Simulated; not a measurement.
`[F][Al]1[NH]C[S]1` at its PBE0-D4/def2-TZVP geometry, where that method's forces vanish. The species carries charge 0 and has multiplicity 1.

```json
{"atom": "F1", "x (Å)": "2.1589", "y (Å)": "2.1198", "z (Å)": "0.4249"}
{"atom": "Al2", "x (Å)": "0.8650", "y (Å)": "1.1332", "z (Å)": "0.2338"}
{"atom": "N3", "x (Å)": "0.6155", "y (Å)": "-0.5605", "z (Å)": "-0.1400"}
{"atom": "C4", "x (Å)": "-0.8404", "y (Å)": "-0.5329", "z (Å)": "-0.0999"}
{"atom": "S5", "x (Å)": "-1.2854", "y (Å)": "1.2247", "z (Å)": "0.3043"}
{"atom": "H6", "x (Å)": "1.0532", "y (Å)": "-1.4403", "z (Å)": "-0.3472"}
{"atom": "H7", "x (Å)": "-1.3037", "y (Å)": "-0.7765", "z (Å)": "-1.0603"}
{"atom": "H8", "x (Å)": "-1.2631", "y (Å)": "-1.1675", "z (Å)": "0.6843"}
```

(1) For each bond, give half the difference of the two atoms' forces along it (eV/Å; positive pushes the atoms apart) under PBE-D4, r2SCAN-D4, B3LYP-D4, ωB97M-V in def2-TZVPP. (Best estimate.)

## Answers

(1) Computed: 
```
  bond  length (Å)  PBE-D4  r2SCAN-D4  B3LYP-D4  ωB97M-V
F1–Al2       1.638    0.33       0.04      0.06     0.10
Al2–N3       1.752    0.02       0.00      0.02    -0.01
Al2–S5       2.153    0.12       0.07      0.14    -0.01
 N3–C4       1.457    0.09       0.19      0.26     0.32
 N3–H6       1.004    0.13      -0.05     -0.08    -0.11
 C4–S5       1.858    0.20       0.19      0.30     0.07
 C4–H7       1.094    0.10      -0.06     -0.17    -0.16
 C4–H8       1.094    0.10      -0.06     -0.17    -0.16
```

B3LYP here is the variant with VWN-RPA as its local correlation; programs differ in this.

Wall-clock times of runs on this molecule (8 atoms): PBE-D4/def2-TZVPP single point, 3.2 s; PBE0-D4/def2-TZVPP single point, 4 s; r2SCAN-D4/def2-TZVPP single point, 6.5 s; B97M-V/def2-TZVPP single point, 13 s; PBE0-D4/def2-TZVP relaxation, 37 s; PBE0-D4/def2-TZVP vibrational analysis, 2.7 min. They ran on 2 threads of Arm Neoverse V2. The hosts were shared, so the times are rough. The program was a development build.
